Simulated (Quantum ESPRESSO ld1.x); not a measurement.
Question: The francium ion Fr3+, configuration [Hg] 6p4 (the NIST ground configuration). Method: non-relativistic Kohn-Sham, LDA (Slater exchange, VWN5 correlation), spin-polarised, spherical densities, point nucleus; open shells are filled with parallel spins first; relativity is left out, which matters for an element this heavy; computed with ld1.x of Quantum ESPRESSO 7.5. Some entries of the table are withheld. Estimate them.

orbital,occ.,eigenvalue (hartree),r(max) (bohr)
1s up,1,-3284.27,0.01155
1s down,1,-3284.27,0.01155
2s up,1,-562.734,0.06260
2s down,1,-562.733,0.06260
2p up,3,-543.419,0.04846
2p down,3,-543.417,0.04846
3s up,1,-138.961,0.1699
3s down,1,-138.960,0.1699
3p up,3,-129.609,0.1593
3p down,3,-129.607,0.1593
3d up,5,-112.087,0.1245
3d down,5,-112.086,0.1245
4s up,1,-33.8606,0.3736
4s down,1,-33.8582,0.3736
4p up,3,-29.6478,0.3710
4p down,3,-29.6452,0.3710
4d up,5,-21.8121,0.3597
4d down,5,-21.8094,0.3597
4f up,7,-11.0502,0.3099
4f down,7,-11.0475,0.3099
5s up,1,-7.50233,0.7872
5s down,1,-7.49562,0.7873
5p up,3,-5.96514,0.8181
5p down,3,-5.95769,0.8181
5d up,5,-3.34964,0.9030
5d down,5,-3.33817,0.9026
6s up,1,-1.77265,1.744
6s down,1,-1.72540,1.737
6p up,3,-1.36182,1.928
6p down,1,-1.31396,1.924
6d up,0,-0.77019,2.505
5f up,0,(1),(2)
6d down,0,-0.73270,2.538
5f down,0,(3),(4)
7s up,0,(5),3.735
7s down,0,(6),3.785
7p up,0,-0.51924,4.237
7p down,0,-0.50797,4.306

Answer: 
(1) 5f up eigenvalue (hartree): -0.75082
(2) 5f up r(max) (bohr): 1.350
(3) 5f down eigenvalue (hartree): -0.71614
(4) 5f down r(max) (bohr): 1.325
(5) 7s up eigenvalue (hartree): -0.64640
(6) 7s down eigenvalue (hartree): -0.63090

Run time: the run behind this needed 0.63 s of wall time on one thread (processor not recorded).
